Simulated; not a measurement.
Two structures of CH6AlClO, closed shell, reached by relaxing down either side of one saddle point (PBE0-D4/def2-TZVP). Energies are electronic, without zero-point energy. Computed with an electronic-structure code (basis: def2-TZVPP and def2-QZVPP); correlated methods freeze the cores. Extrapolation: Hartree–Fock as exp(−7.88 √X), correlation as X^−2.97. First:

Al1  (0.102, 0.388, 0.533)
Cl2  (1.821, 0.301, 1.754)
C3  (0.248, 0.584, -1.382)
O4  (-1.409, 0.470, 1.291)
H5  (0.332, -2.081, 0.455)
H6  (-0.416, -2.009, 0.423)
H7  (1.043, -0.046, -1.788)
H8  (0.489, 1.617, -1.647)
H9  (-0.690, 0.325, -1.879)
H10  (-1.517, 0.451, 2.241)
(Å)

Second:

```
10
angstrom
Al -0.5536 -0.2271 0.1745
Cl 1.8651 -0.3976 1.4924
C 0.1211 0.5828 -1.4597
O -1.3860 0.7970 1.2564
H 1.7025 -1.6707 1.5092
H -0.6774 -1.8070 0.3836
H 0.9457 0.0104 -1.8936
H 0.4707 1.6043 -1.2857
H -0.6671 0.6386 -2.2181
H -1.8208 0.4692 2.0410
```

Question: Which bonds change from the first to the second?

Answer: CH₄AlClO ([CH3][Al]([OH])[Cl]) + H₂ → CH₅AlO ([CH3][AlH][OH]) + HCl; bonds formed: Al1–H6, Cl2–H5; bonds broken: Al1–Cl2, H5–H6.

Question: Give the saddle point's structure and its height above each. (Judge from chemistry; the value comes from the calculation.)

Answer: The calculation gives: 38.33 kcal/mol above the first and 4.19 kcal/mol above the second (CCSD(T) at an estimated basis limit (MP2 extrapolated from triple and quadruple zeta, plus CCSD(T) − MP2 in triple zeta)).
```xyz
10
angstrom
Al -0.3686 -0.1444 0.2538
Cl 1.8742 -0.5029 1.5432
C 0.1548 0.5745 -1.4644
O -1.4036 0.7166 1.2839
H 0.9581 -1.4513 1.1656
H -0.2614 -1.7640 0.5352
H 0.9997 0.0279 -1.8900
H 0.4405 1.6259 -1.3733
H -0.6717 0.5207 -2.1792
H -1.7219 0.3968 2.1253
```

No T1 diagnostic of these runs exceeds 0.011.

Labels in which every atom is bracketed show which atoms are joined, not bond orders.

For scale, one of the runs: CCSD(T)/def2-TZVPP, 230 basis functions, launched by `dft run in.yaml --threads 4 --pin off --events-out ev --progress --plain --max-ram 9574MiB`. Time: 79 s of wall clock on 4 CPU threads of an Arm Neoverse V1; the host was shared. Peak host memory: 3.8 GiB.
